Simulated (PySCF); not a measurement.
## One molecule, a ladder of functionals, a line

Molecule: SMILES ClB([SiH2]OC)Cl, CH5BCl2OSi.

Geometry:
| atom | x (Å) | y (Å) | z (Å) |
| --- | --- | --- | --- |
| C1 | 1.992 | 0.357 | -0.315 |
| O2 | 0.603 | 0.385 | -0.483 |
| Si3 | -0.483 | -0.300 | 0.578 |
| B4 | -2.328 | -0.101 | -0.206 |
| Cl5 | -3.680 | -0.835 | 0.632 |
| Cl6 | -2.626 | 0.780 | -1.679 |
| H7 | 2.378 | -0.674 | -0.204 |
| H8 | 2.465 | 0.801 | -1.204 |
| H9 | 2.314 | 0.939 | 0.569 |
| H10 | -0.426 | 0.369 | 1.921 |
| H11 | -0.168 | -1.750 | 0.797 |

GIAO shieldings (ppm, equivalent atoms averaged) in PySCF on the PBE0-D3(BJ)/def2-SVP geometry, basis pcSseg-1, gas phase, non-relativistic:

| functional | exact exchange (%) | σ(C1) | σ(O2) | σ(Si3) | σ(B4) |
| --- | --- | --- | --- | --- | --- |
| BLYP | 0 | 117.8 | 324.5 | 364.1 | 16.0 |
| BP86 | 0 | 122.4 | 331.3 | 369.2 | 21.2 |
| PBE | 0 | 123.0 | 331.1 | 369.7 | 20.4 |
| B3LYP | 20 | 123.5 | 336.5 | 376.2 | 19.2 |
| mPW1PW91 | 25 | 128.5 | 343.3 | 384.2 | 24.3 |
| BHandHLYP | 50 | 130.7 | 349.7 | 395.3 | 25.0 |
| HF | 100 | 141.4 | 365.2 | 430.7 | 38.8 |

Q: Fit each shielding as a line in the percentage of exact exchange.

A: σ(C1) = 121.1 + 0.20 x (rms 1.9 ppm); σ(O2) = 330.0 + 0.37 x (rms 2.8 ppm); σ(Si3) = 366.8 + 0.62 x (rms 2.5 ppm); σ(B4) = 18.3 + 0.19 x (rms 2.3 ppm). The functionals also differ in their semilocal parts, which the line can't hold; Hartree–Fock has no correlation at all.

Q: What does the line predict for PBE0 (25 %), and what does the run give?

A: σ(C1): 126.1 predicted, 129.4 computed; σ(O2): 339.2 predicted, 344.3 computed; σ(Si3): 382.3 predicted, 385.3 computed; σ(B4): 23.1 predicted, 24.2 computed ppm.

Cost: 8 timed runs behind this (inputs of 11 atoms) took 6.9 to 16 s of wall time each (median 13 s), on one thread of Arm Neoverse V2. Of these: HF/pcSseg-1 NMR shielding, 6.9 s; BHandHLYP/pcSseg-1 NMR shielding, 12 s; PBE0/pcSseg-1 NMR shielding, 12 s; B3LYP/pcSseg-1 NMR shielding, 13 s; PBE/pcSseg-1 NMR shielding, 16 s; BP86/pcSseg-1 NMR shielding, 16 s. This isn't a like-for-like benchmark. The hosts were shared with other jobs.
